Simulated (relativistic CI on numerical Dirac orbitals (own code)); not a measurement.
# Sensitivity of the levels of Sg XV to α and to the nuclear radius

These numbers are calculated, not measured: Dirac-Coulomb-Breit CI, orbitals from a KLI potential per configuration, derivatives by finite differences, unscaled Slater integrals, QED left out (own radial code, finite nucleus).

Configuration list (outside the closed core [Rn]): 5f6, 5f5 7s, 5f4 7s2. Levels of other configurations are missing.

With x = (α/α₀)² − 1 an excitation energy changes as ω = ω₀ + qx; K = 2q/ω₀ is the relative enhancement. Terms are leading LS components, so labels can repeat. The field-shift factor is F = δν/δ⟨r²⟩ for the transition from the lowest level.

Lowest level 5f6 5D_0.

```
   Level  ω₀ (cm⁻¹)  q (cm⁻¹)  F (GHz/fm²)
5f6 5D_1    21769.4     31520         13.8
5f6 7F_2    36598.5     46470         21.1
5f6 7F_3    45975.9     51080           24
5f6 5G_6    49329.2     31200         17.9
5f6 7F_4    52559.0     52940         25.6
5f6 7F_0    54834.8     58340         27.8
5f6 7F_5    55941.4     50290         25.2
5f6 7F_6    68451.1     60600         30.6
5f6 3F_2    70015.8     42670         24.9
5f6 7F_1    71342.0     66080         32.9
5f6 3G_3    74176.9     47760         27.2
5f6 7F_4    79238.2     51560         29.2
5f6 7F_5    80097.4     56660           31
```

At this charge energies of transitions that change n are usually good to better than 1 %, and those within a shell (Δn = 0) to a few per cent. Terms inside the open d or f shell come out 10 to 20 % too wide with unscaled integrals. Levels and lines within the n = 5 or 6 shells can be off by up to 10 % or somewhat more, and those that change n by about 2 %, since core polarisation is missing.

Problem. Which transition from the lowest level has the largest |K|?

Solution. 5f6 5D_1 at 21769.4 cm⁻¹, K = 2.9.
